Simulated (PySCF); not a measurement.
Electrostatic solvation of a mixed set.

Level: PBE0/pcSseg-1 in PySCF, non-relativistic, each on one gas-phase PBE0-D3(BJ)/def2-SVP geometry that isn't relaxed in the solvent. The solvent is an IEF-PCM continuum (van der Waals radii × 1.2). Specific hydrogen bonds and non-electrostatic terms are outside this model.

Task: Order them by E(solvent) − E(gas) in chloroform (ε = 4.711), most negative first (kcal/mol).
A. `[CH3:1][B:2]([CH3:3])[C@@H:4]1[CH2:5][CH2:6][CH2:7][O:8][CH2:9][CH2:10]1` with C1–B2–C4–C5 47°, B2–C4–C5–C6 170°, C4–C5–C6–C7 84°, C5–C6–C7–O8 -34°, C6–C7–O8–C9 -49°
B. `c1ccn2cncc2c1`
C. `c1cc2ccoc2cn1`
D. `[CH3:1][CH2:2][CH2:3][NH:4]/[N:5]=[CH:6]/[C:7]([F:8])([F:9])[F:10]` with C1–C2–C3–N4 179°, C2–C3–N4–N5 -79°, C3–N4–N5–C6 167°

Result: B (-5.6), D (-4.7), C (-4.3), A (-2.3).

```tsv
SMILES	charge	ΔE (kcal/mol)	polarisation term (kcal/mol)	HOMO shift (eV)	dipole gas (D)	dipole solvent (D)	atoms
c1ccn2cncc2c1	0	-5.6	-6.3	+0.01	3.46	4.43	15
CCCN/N=C/C(F)(F)F	0	-4.7	-5.3	+0.18	4.56	5.32	19
c1cc2ccoc2cn1	0	-4.3	-4.8	+0.03	3.10	3.89	14
CB(C)[C@@H]1CCCOCC1	0	-2.3	-2.5	0.00	1.31	1.63	27
```

The polarisation term is half the interaction of the solute with the induced surface charges.

Time and hardware: 8 timed runs behind this (PBE0/pcSseg-1 NMR shielding; inputs of 14 to 27 atoms) needed 21 s to 3 min of wall time each (median 35 s), on one thread of AMD EPYC 9R45 or Intel Xeon Platinum 8488C (where recorded). Some hosts were shared with other jobs.
